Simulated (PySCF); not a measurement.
The vertical singlet excitations below were computed for one of the candidates. Theory: PySCF 2.14.0, density-fitted response routines, TDDFT PBE0/def2-SVPD, vertical, gas phase, core orbitals frozen in the response. Geometries: GFN2-xTB, one conformer each.

```json
{"state": "S1", "λ (nm)": "158.9", "f": "0.0054"}
{"state": "S2", "λ (nm)": "149.6", "f": "0.0047"}
{"state": "S3", "λ (nm)": "148.7", "f": "0.032"}
{"state": "S4", "λ (nm)": "147.1", "f": "0.010"}
{"state": "S5", "λ (nm)": "144.9", "f": "0.016"}
{"state": "S6", "λ (nm)": "143.5", "f": "0.010"}
```

Orbital energies (eV): HOMO-3 -9.65, HOMO-2 -9.25, HOMO-1 -9.07, HOMO -8.53, LUMO 0.35, LUMO+1 0.96, LUMO+2 1.13.

Question: Which candidate is it?
A. `C=C[P@H](=S)CCP`
B. `CCOS(=O)(=O)CC`
C. `C=CC(=C)C1CCC1`

Answer: B. Its S1, at 7.80 eV, is the highest among the candidates; the nearest of the others has S1 at 5.74 eV. S1 is HOMO→LUMO (95%). Löwdin shares by element: HOMO oxygen 85%, carbon 5% or more; LUMO sulfur 25%, carbon 20% or more, hydrogen 9% or more (atoms not listed hold the other 46%). At the same level the other candidates give, for their lowest levels:
- `C=C[P@H](=S)CCP`: 275 nm (f 0.029); 269 nm (f 0.015); 226 nm (f 0.011); 223 nm (f 0.029); 216 nm (f 0.004); T1 3.99 eV; HOMO -6.50, LUMO -0.91 eV
- `C=CC(=C)C1CCC1`: 216 nm (f 0.464); 192 nm (f 0.003); 190 nm (f 0.003); 186 nm (f 0.010); 182 nm (f 0.027); T1 3.26 eV; HOMO -6.70, LUMO -0.73 eV

Conformer computed: `[CH3:1][CH2:2][O:3][S:4](=[O:5])(=[O:6])[CH2:7][CH3:8]`: C1–C2–O3–S4 74°, C2–O3–S4–O5 38°, O3–S4–C7–C8 177°.
Triplets come from the Tamm–Dancoff approximation.

Cost: 3 timed runs behind this (TDDFT PBE0/def2-SVPD; inputs of 17 to 20 atoms) took 54 s to 2 min of wall time each, on one thread of Arm Neoverse V2 or Intel Xeon Platinum 8488C (where recorded). Some hosts were shared with other jobs, which can slow a run.
